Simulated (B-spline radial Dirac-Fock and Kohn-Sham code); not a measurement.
## Atomic lawrencium: differential elastic cross section for electrons at 53 keV

Model: relativistic (Dirac) partial waves in the static field of the Dirac-Fock atom with Furness-McCarthy exchange, without polarisation or absorption potentials. Program: an atomic code on a B-spline grid.

| θ (°) | dσ/dΩ (a₀²/sr) | Sherman function |
| --- | --- | --- |
| 0 | 1170 | 0.000 |
| 10 | 0.800 | 0.001 |
| 20 | 0.0914 | -0.008 |
| 30 | 0.0242 | -0.007 |
| 40 | 0.00890 | 0.041 |
| 50 | 0.00411 | 0.128 |
| 60 | 0.00228 | 0.186 |
| 70 | 0.00149 | 0.142 |
| 80 | 0.00111 | -0.015 |
| 90 | 0.000912 | -0.227 |
| 100 | 0.000815 | -0.417 |
| 110 | 0.000772 | -0.538 |
| 120 | 0.000760 | -0.577 |
| 130 | 0.000766 | -0.549 |
| 140 | 0.000781 | -0.474 |
| 150 | 0.000797 | -0.371 |
| 160 | 0.000812 | -0.253 |
| 170 | 0.000821 | -0.128 |
| 180 | 0.000825 | 0.000 |

The total elastic cross section is 1.60 a₀², the first transport cross section 0.0207 a₀² and the second, weighted with (3/2) sin²θ, 0.0394 a₀². The mean deflection is ⟨1 − cos θ⟩ = 0.0130, and 0.31 % of the collisions scatter beyond 90°.

On this grid of angles the cross section has a minimum near 120°.

Phase shifts modulo π (rad) for κ = −1 to −5: -0.197, 1.254, 0.363, -0.223, -0.645.

Values without a named source are computed, but for edge energies of neutral atoms, which are taken from tables.
